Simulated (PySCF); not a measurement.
Consider `B1C=CC=C1` (C4H5B). Atom numbers as in the mapped SMILES `[BH:1]1[CH:2]=[CH:3][CH:4]=[CH:5]1`.

Computed at PBE0-D3(BJ)/ma-def2-TZVP // PBE0-D3(BJ)/ma-def2-SVP with PySCF (density fitting, grid level 2). The prefix ma- adds one diffuse s and one diffuse p function on all atoms but H. Thermal corrections: PBE0-D3(BJ)/ma-def2-SVP frequencies, unscaled, ideal gas at 298.15 K and 1 bar, quasi-RRHO entropy.

(1) Rank these of its positions by gas-phase deprotonation enthalpy, most acidic first.
A. B1 (boron)
B. C2 (alkene carbon)

Not ranked, since the method can't order them against a listed neighbour: C3 (1632 kJ/mol).

(2) For C2 (alkene carbon), what are ΔE (electronic) and ΔG(298 K) of the loss of the proton?

(3) Of those listed, which site of deprotonation is favoured in water (IEF-PCM), and by how much?

Results:

(1) A (1624 kJ/mol), B (1679 kJ/mol).

(2) ΔE = 1712 and ΔG = 1646 kJ/mol, beside ΔH = 1679 kJ/mol. The product is `B1[C-]=CC=C1`.

(3) B1 (boron), by 41 kJ/mol over C2 (alkene carbon); the gas phase favours the same one.

Known limits: the order of B1 and C3 is undecided: the gaps lie inside the method's error (some 10 kJ/mol, one structure a species).

Run time: the PySCF run behind this (10 atoms in its input) took 17 min of wall time on one thread of Arm Neoverse N1, with a peak memory of 0.65 GiB. The host was shared with other jobs.
